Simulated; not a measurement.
Reactions of `CC(N)=C[SiH3]`.

Computed with an electronic-structure code on PBE0-D4/def2-TZVP structures; ΔE is electronic, products minus reactants. CCSD(T)/CBS adds triple-zeta CCSD(T) − MP2 to the extrapolated MP2 energy (def2 sets, frozen cores). This one scheme is used for every species, atoms too. Double bonds are as drawn, so ΔE can hold a change between cis and trans. Functionals use def2-TZVPP. B3LYP here is the variant with VWN-RPA as its local correlation; programs differ in this. Open shells (•) are unrestricted, without spin–orbit coupling. Spin–orbit coupling would lower the free atoms: a little for C, Si. Elements past krypton have def2 core potentials. Bonds to Cd are less sure, by a few kJ/mol each and by 10 to 20 or more in all where they break to atoms, as the def2 sets lack core-valence functions. Each species was taken in one conformer, which may not be the lowest.

```json
{"reaction": "`C/C(N)=C\\[SiH3]` → `C=NC[SiH2]C`", "B3LYP-D4 (kJ/mol)": "18", "B2PLYP (kJ/mol)": "16", "ωB97M-V (kJ/mol)": "18"}
{"reaction": "`C/C(N)=C\\[SiH3]` → 3 C• + 9 H• + N• + Si•", "B3LYP-D4 (kJ/mol)": "5241", "B2PLYP (kJ/mol)": "5172", "ωB97M-V (kJ/mol)": "5240"}
{"reaction": "`C/C(N)=C\\[SiH3]` → `C=C([SiH3])NC`", "B3LYP-D4 (kJ/mol)": "57", "B2PLYP (kJ/mol)": "60", "ωB97M-V (kJ/mol)": "61"}
{"reaction": "`C/C(N)=C\\[SiH3]` → `C=CCN[SiH3]`", "B3LYP-D4 (kJ/mol)": "6", "B2PLYP (kJ/mol)": "3", "ωB97M-V (kJ/mol)": "6"}
{"reaction": "`C/C(N)=C\\[SiH3]` → `CC([SiH3])C=N`", "B3LYP-D4 (kJ/mol)": "30", "B2PLYP (kJ/mol)": "27", "ωB97M-V (kJ/mol)": "27"}
{"reaction": "`C/C(N)=C\\[SiH3]` + NH₃ → `NC(N)=C[SiH3]` + CH₄", "B3LYP-D4 (kJ/mol)": "-15", "B2PLYP (kJ/mol)": "-14", "ωB97M-V (kJ/mol)": "-13"}
{"reaction": "`C/C(N)=C\\[SiH3]` → `N/C=C/[SiH3]` + `[CH2]` (triplet)", "B3LYP-D4 (kJ/mol)": "439", "B2PLYP (kJ/mol)": "434", "ωB97M-V (kJ/mol)": "449"}
{"reaction": "`C/C(N)=C\\[SiH3]` → `CCC(=N)[SiH3]`", "B3LYP-D4 (kJ/mol)": "35", "B2PLYP (kJ/mol)": "33", "ωB97M-V (kJ/mol)": "34"}
{"reaction": "`C/C(N)=C\\[SiH3]` → `CC(C)[Si]N`", "B3LYP-D4 (kJ/mol)": "-34", "B2PLYP (kJ/mol)": "-35", "ωB97M-V (kJ/mol)": "-47"}
{"reaction": "`C/C(N)=C\\[SiH3]` + `[CH3][Cd][F]` → `C[CH2][Cd][F]` + `N/C=C/[SiH3]`", "B3LYP-D4 (kJ/mol)": "27", "B2PLYP (kJ/mol)": "25", "ωB97M-V (kJ/mol)": "30"}
```

Problem. Give the CCSD(T)/CBS values in the same order. (An estimate is asked.)

Solution. The calculation gave: 16, 5216, 60, 0, 23, -6, 447, 29, -45, 28 kJ/mol.

Largest T1 diagnostic: 0.014, for `[CH3][Cd][F]`.

Wall-clock times of runs on species here (3 to 14 atoms): PBE0-D4/def2-TZVPP single point (14 runs), 0.25 to 5.5 s each; B3LYP-D4/def2-TZVPP single point (14 runs), 0.4 to 8.5 s each; B97M-V/def2-TZVPP single point (11 runs), 1 to 14 s each; PBE0-D4/def2-TZVP relaxation (14 runs), 0.85 to 94 s each; PBE0-D4/def2-TZVP vibrational analysis (11 runs), 1.7 s to 4.8 min each; CCSD(T)/def2-TZVPP single point (14 runs), 0.55 s to 5.4 min each. They ran on 2 to 4 threads of various AMD EPYC and Arm Neoverse processors (where recorded). Some hosts were shared, so the times are rough. The program was a development build.
